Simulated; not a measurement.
Input (B3LYP-D3(BJ)/def2-TZVP):

Input:
```yaml
crystal:
  periodic: [false, false, false]
  atoms:
    - {symbol: B, position_ang: [-1.02807329, 0.00163058, -0.15991942]}
    - {symbol: N, position_ang: [0.63154300, -0.21619578, -0.13660288]}
    - {symbol: H, position_ang: [-1.18885141, 1.17339862, -0.40448613]}
    - {symbol: H, position_ang: [-1.41863488, -0.25497558, 0.98341920]}
    - {symbol: H, position_ang: [0.85546733, -1.15210917, 0.17350044]}
    - {symbol: H, position_ang: [1.00543133, 0.44011026, 0.59332191]}
    - {symbol: H, position_ang: [1.02165094, -0.04961276, -1.03278157]}
basis:
  gaussian:
    orbitals: def2-TZVP
hamiltonian:
  xc: b3lyp
  dispersion: d3bj
total_charge: -1
relax: {f_tol: 0.002, max_steps: 150}
```

Output:

```
Functional definition: B3LYP
integrals: 0.02 GiB planned
544 factors; their error is unknown
mean field: 0.21 GiB planned
mean field evaluation 1: about -2241.4518 eV, gradient 3.2e1 eV
mean field evaluation 2: about -2228.9522 eV, gradient 5.5e1 eV
mean field evaluation 4: about -2245.7458 eV, gradient 5.1e0 eV
mean field evaluation 8: about -2245.8402 eV, gradient 1.8e-1 eV
mean field evaluation 16: about -2245.8319 eV, gradient 2.0e-4 eV
mean field -2245.83193584 eV, -82.5328013625 hartree, gradient 6.6e-5 eV, S^2 0.000000; 0 other end points of the search recorded, 0 dependent functions left out
the calculation of the forces begins
reference -2245.83217210 eV, -82.5328100451 hartree; 9, 9 occupied and 83, 83 virtual orbitals, 544 factors
relax step   1: F+E_penalty+E_count = -2245.95854573 eV  Δ(F+E_penalty+E_count) = +0.000e0 eV  max|allowed force component| = 1.747e0 eV/Å  Δτ_max = 0.0000 Å  (28 SCF iters, accepted)
these checks for a lower state are left out or cut short: starts, cluster_reference, orbital_swaps, neighbouring_geometries, increment
integrals: 0.02 GiB planned
544 factors; their error is unknown
mean field: 0.20 GiB planned
mean field -2246.02245304 eV, -82.5398027405 hartree, gradient 2.7e-5 eV, S^2 0.000000; 0 other end points of the search recorded, 0 dependent functions left out
the calculation of the forces begins
reference -2246.02268860 eV, -82.5398113971 hartree; 9, 9 occupied and 83, 83 virtual orbitals, 544 factors
relax step   2: F+E_penalty+E_count = -2246.14840689 eV  Δ(F+E_penalty+E_count) = -1.899e-1 eV  max|allowed force component| = 6.266e-1 eV/Å  Δτ_max = 0.1732 Å  (31 SCF iters, accepted)
these checks for a lower state are left out or cut short: starts, cluster_reference, orbital_swaps, neighbouring_geometries, increment
integrals: 0.02 GiB planned
544 factors; their error is unknown
mean field: 0.20 GiB planned
mean field evaluation 32: about -2246.0605 eV, gradient 1.5e-5 eV
mean field -2246.06048514 eV, -82.5412003943 hartree, gradient 1.5e-5 eV, S^2 0.000000; 0 other end points of the search recorded, 0 dependent functions left out
the calculation of the forces begins
reference -2246.06072262 eV, -82.5412091216 hartree; 9, 9 occupied and 83, 83 virtual orbitals, 544 factors
relax step   3: F+E_penalty+E_count = -2246.18477750 eV  Δ(F+E_penalty+E_count) = -3.637e-2 eV  max|allowed force component| = 4.042e-1 eV/Å  Δτ_max = 0.1587 Å  (31 SCF iters, accepted)
these checks for a lower state are left out or cut short: starts, cluster_reference, orbital_swaps, neighbouring_geometries, increment
integrals: 0.02 GiB planned
544 factors; their error is unknown
mean field: 0.20 GiB planned
mean field -2246.06862183 eV, -82.5414994123 hartree, gradient 1.4e-5 eV, S^2 0.000000; 0 other end points of the search recorded, 0 dependent functions left out
the calculation of the forces begins
reference -2246.06885807 eV, -82.5415080941 hartree; 9, 9 occupied and 83, 83 virtual orbitals, 544 factors
relax step   4: F+E_penalty+E_count = -2246.19344274 eV  Δ(F+E_penalty+E_count) = -8.665e-3 eV  max|allowed force component| = 2.915e-1 eV/Å  Δτ_max = 0.0330 Å  (34 SCF iters, accepted)
these checks for a lower state are left out or cut short: starts, cluster_reference, orbital_swaps, neighbouring_geometries, increment
integrals: 0.02 GiB planned
544 factors; their error is unknown
mean field: 0.20 GiB planned
mean field -2246.07343794 eV, -82.5416764010 hartree, gradient 1.8e-5 eV, S^2 0.000000; 0 other end points of the search recorded, 0 dependent functions left out
the calculation of the forces begins
reference -2246.07367343 eV, -82.5416850551 hartree; 9, 9 occupied and 83, 83 virtual orbitals, 544 factors
relax step   5: F+E_penalty+E_count = -2246.19842260 eV  Δ(F+E_penalty+E_count) = -4.980e-3 eV  max|allowed force component| = 1.757e-1 eV/Å  Δτ_max = 0.0118 Å  (32 SCF iters, accepted)
these checks for a lower state are left out or cut short: starts, cluster_reference, orbital_swaps, neighbouring_geometries, increment
integrals: 0.02 GiB planned
544 factors; their error is unknown
mean field: 0.21 GiB planned
mean field -2246.07710453 eV, -82.5418111456 hartree, gradient 1.3e-5 eV, S^2 0.000000; 0 other end points of the search recorded, 0 dependent functions left out
the calculation of the forces begins
reference -2246.07733927 eV, -82.5418197724 hartree; 9, 9 occupied and 83, 83 virtual orbitals, 544 factors
relax step   6: F+E_penalty+E_count = -2246.20214065 eV  Δ(F+E_penalty+E_count) = -3.718e-3 eV  max|allowed force component| = 6.559e-2 eV/Å  Δτ_max = 0.0200 Å  (32 SCF iters, accepted)
these checks for a lower state are left out or cut short: starts, cluster_reference, orbital_swaps, neighbouring_geometries, increment
integrals: 0.02 GiB planned
544 factors; their error is unknown
mean field: 0.20 GiB planned
mean field -2246.02553837 eV, -82.5399161242 hartree, gradient 2.2e-5 eV, S^2 0.000000; 0 other end points of the search recorded, 0 dependent functions left out
the calculation of the forces begins
reference -2246.02577147 eV, -82.5399246907 hartree; 9, 9 occupied and 83, 83 virtual orbitals, 544 factors
relax step   7: F+E_penalty+E_count = -2246.15027918 eV  Δ(F+E_penalty+E_count) = +5.186e-2 eV  max|allowed force component| = 1.350e0 eV/Å  Δτ_max = 0.0567 Å  (33 SCF iters, rejected (line search))
these checks for a lower state are left out or cut short: starts, cluster_reference, orbital_swaps, neighbouring_geometries, increment
integrals: 0.02 GiB planned
544 factors; their error is unknown
mean field: 0.21 GiB planned
mean field evaluation 64: about -2246.0782 eV, gradient 1.1e-4 eV
mean field -2246.07819332 eV, -82.5418511582 hartree, gradient 1.2e-5 eV, S^2 0.000000; 0 other end points of the search recorded, 0 dependent functions left out
the calculation of the forces begins
reference -2246.07842785 eV, -82.5418597768 hartree; 9, 9 occupied and 83, 83 virtual orbitals, 544 factors
relax step   8: F+E_penalty+E_count = -2246.20309290 eV  Δ(F+E_penalty+E_count) = -9.522e-4 eV  max|allowed force component| = 7.174e-2 eV/Å  Δτ_max = 0.0118 Å  (33 SCF iters, accepted)
these checks for a lower state are left out or cut short: starts, cluster_reference, orbital_swaps, neighbouring_geometries, increment
integrals: 0.02 GiB planned
544 factors; their error is unknown
mean field: 0.20 GiB planned
mean field -2246.07851700 eV, -82.5418630530 hartree, gradient 1.2e-5 eV, S^2 0.000000; 0 other end points of the search recorded, 0 dependent functions left out
the calculation of the forces begins
reference -2246.07875124 eV, -82.5418716612 hartree; 9, 9 occupied and 83, 83 virtual orbitals, 544 factors
relax step   9: F+E_penalty+E_count = -2246.20337977 eV  Δ(F+E_penalty+E_count) = -2.869e-4 eV  max|allowed force component| = 1.219e-2 eV/Å  Δτ_max = 0.0099 Å  (34 SCF iters, accepted)
these checks for a lower state are left out or cut short: starts, cluster_reference, orbital_swaps, neighbouring_geometries, increment
integrals: 0.02 GiB planned
544 factors; their error is unknown
mean field: 0.21 GiB planned
mean field -2246.07853537 eV, -82.5418637282 hartree, gradient 1.1e-5 eV, S^2 0.000000; 0 other end points of the search recorded, 0 dependent functions left out
the calculation of the forces begins
reference -2246.07876976 eV, -82.5418723419 hartree; 9, 9 occupied and 83, 83 virtual orbitals, 544 factors
relax step  10: F+E_penalty+E_count = -2246.20339023 eV  Δ(F+E_penalty+E_count) = -1.046e-5 eV  max|allowed force component| = 8.334e-3 eV/Å  Δτ_max = 0.0023 Å  (34 SCF iters, accepted)
these checks for a lower state are left out or cut short: starts, cluster_reference, orbital_swaps, neighbouring_geometries, increment
integrals: 0.02 GiB planned
544 factors; their error is unknown
mean field: 0.20 GiB planned
mean field -2246.07855991 eV, -82.5418646301 hartree, gradient 1.1e-5 eV, S^2 0.000000; 0 other end points of the search recorded, 0 dependent functions left out
the calculation of the forces begins
reference -2246.07879424 eV, -82.5418732415 hartree; 9, 9 occupied and 83, 83 virtual orbitals, 544 factors
relax step  11: F+E_penalty+E_count = -2246.20340732 eV  Δ(F+E_penalty+E_count) = -1.710e-5 eV  max|allowed force component| = 3.633e-3 eV/Å  Δτ_max = 0.0014 Å  (35 SCF iters, accepted)
these checks for a lower state are left out or cut short: starts, cluster_reference, orbital_swaps, neighbouring_geometries, increment
integrals: 0.02 GiB planned
544 factors; their error is unknown
mean field: 0.20 GiB planned
mean field -2246.07855776 eV, -82.5418645511 hartree, gradient 1.1e-5 eV, S^2 0.000000; 0 other end points of the search recorded, 0 dependent functions left out
the calculation of the forces begins
reference -2246.07879208 eV, -82.5418731622 hartree; 9, 9 occupied and 83, 83 virtual orbitals, 544 factors
relax step  12: F+E_penalty+E_count = -2246.20340719 eV  Δ(F+E_penalty+E_count) = +1.305e-7 eV  max|allowed force component| = 2.529e-3 eV/Å  Δτ_max = 0.0004 Å  (35 SCF iters, rejected (line search))
these checks for a lower state are left out or cut short: starts, cluster_reference, orbital_swaps, neighbouring_geometries, increment
integrals: 0.02 GiB planned
544 factors; their error is unknown
mean field: 0.20 GiB planned
mean field evaluation 96: about -2246.0857 eV, gradient 2.9e-1 eV
mean field -2246.07856142 eV, -82.5418646856 hartree, gradient 1.1e-5 eV, S^2 0.000000; 0 other end points of the search recorded, 0 dependent functions left out
the calculation of the forces begins
reference -2246.07879576 eV, -82.5418732971 hartree; 9, 9 occupied and 83, 83 virtual orbitals, 544 factors
relax step  13: F+E_penalty+E_count = -2246.20340819 eV  Δ(F+E_penalty+E_count) = -8.725e-7 eV  max|allowed force component| = 1.614e-3 eV/Å  Δτ_max = 0.0002 Å  (35 SCF iters, accepted)
integrals: 0.02 GiB planned
544 factors; their error is unknown
mean field: 0.20 GiB planned
mean field -2246.07856142 eV, -82.5418646856 hartree, gradient 1.1e-5 eV, S^2 0.000000; 1 other end points of the search recorded, 0 dependent functions left out
the calculation of the forces begins
reference -2246.07879576 eV, -82.5418732971 hartree; 9, 9 occupied and 83, 83 virtual orbitals, 544 factors
Total energy: -2246.20364253 eV, -82.5464613314 hartree
Atom 0 at    -0.999235    -0.002212    -0.135899 Å, force    -0.000497     0.001039     0.000834 eV/Å
Atom 1 at     0.598912    -0.165751    -0.062295 Å, force    -0.000705     0.000955     0.000441 eV/Å
Atom 2 at    -1.291034     1.131100    -0.481760 Å, force     0.000375    -0.001614     0.000512 eV/Å
Atom 3 at    -1.500317    -0.272758     0.943394 Å, force     0.000651     0.000395    -0.001485 eV/Å
Atom 4 at     0.788064    -1.139880     0.138193 Å, force     0.000096    -0.000387    -0.000236 eV/Å
Atom 5 at     1.327106     0.411801     0.613523 Å, force     0.000170    -0.000063     0.000008 eV/Å
Atom 6 at     0.955037    -0.020055    -0.998704 Å, force    -0.000091    -0.000325    -0.000073 eV/Å
Dipole moment:     1.025341     0.045611     0.195519 e Å
```

It need not be the lowest isomer of its formula. Whether it binds its extra electron was not tested at this geometry.
